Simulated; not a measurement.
Ge5C, relaxed as a singlet with RKS PBE-D4/def2-SVP, starting from the GFN2-xTB geometry. Force threshold 0.02 eV/Å.

The structure comes from a short search, and lower isomers may exist.

Start:

```xyz
6

Ge    1.793   -0.621    0.000
Ge    0.028    0.057   -1.896
Ge   -0.131   -0.442    1.836
Ge    0.362    1.479    0.209
Ge   -1.874    0.272   -0.037
C    -0.177   -0.746   -0.111
```

**Question.** Estimate the energy that the relaxation releases and the steps that it takes.

**Answer.** 19.2 kJ/mol, in 15 steps; 16 s on 4 threads of Intel Xeon 6975P-C on a shared host. The force fell under the threshold at step 5, but the optimiser went on. No frequencies were taken in this run, so the end may be a saddle point.

**Question.** Does the start keep its bonding?

**Answer.** By distances, no bond broke or formed. The bond that changes most is Ge2–Ge4, from 2.56 to 2.70 Å (atoms count from 1).

**Question.** Predict the relaxed structure.

**Answer.** 
```
atom   x (Å)   y (Å)   z (Å)
 Ge1   1.854  -0.580   0.002
 Ge2   0.016  -0.014  -1.946
 Ge3  -0.146  -0.522   1.869
 Ge4   0.378   1.558   0.224
 Ge5  -1.913   0.339  -0.037
  C6  -0.190  -0.781  -0.112
```
Bond lengths: 8 × Ge–Ge 2.61 to 2.74 Å; 4 × C–Ge 2.00 to 2.06 Å.
